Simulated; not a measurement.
Consider the redistribution: `C/N=C(\C)[SiH3]` + `OBOCF` → `FCO[SiH3]` + `C/N=C(\C)BO`.

Gas-phase electronic energies from the program, PBE0-D4/def2-TZVP geometries. CCSD(T)/CBS is the MP2 limit (def2-TZVPP, def2-QZVPP) plus CCSD(T) − MP2 in def2-TZVPP, frozen cores. Double bonds are as drawn, so ΔE can hold a change between cis and trans. Functionals use def2-TZVPP. Each species was taken in one conformer, which may not be the lowest.

```tsv
level	ΔE (kcal/mol)
r2SCAN-D4	7.1
PBE0-D4	7.8
```

(1) What does CCSD(T)/CBS give? (An estimate is asked.)

Largest T1 diagnostic among the species: 0.013.

Results:

(1) Computed: +6.2 kcal/mol. The listed levels differ from it by 0.9, 1.6 kcal/mol.

CCSD(T)/CBS has its own doubt, a few kJ/mol and more with outer-core shells, so smaller differences from it don't rank the levels.

Wall times of runs on species here: CCSD(T)/def2-TZVPP single point (4 runs), 94 s to 11 min each. They ran on 2 to 4 threads of various Arm Neoverse and Intel Xeon processors. Shared hosts; development build.
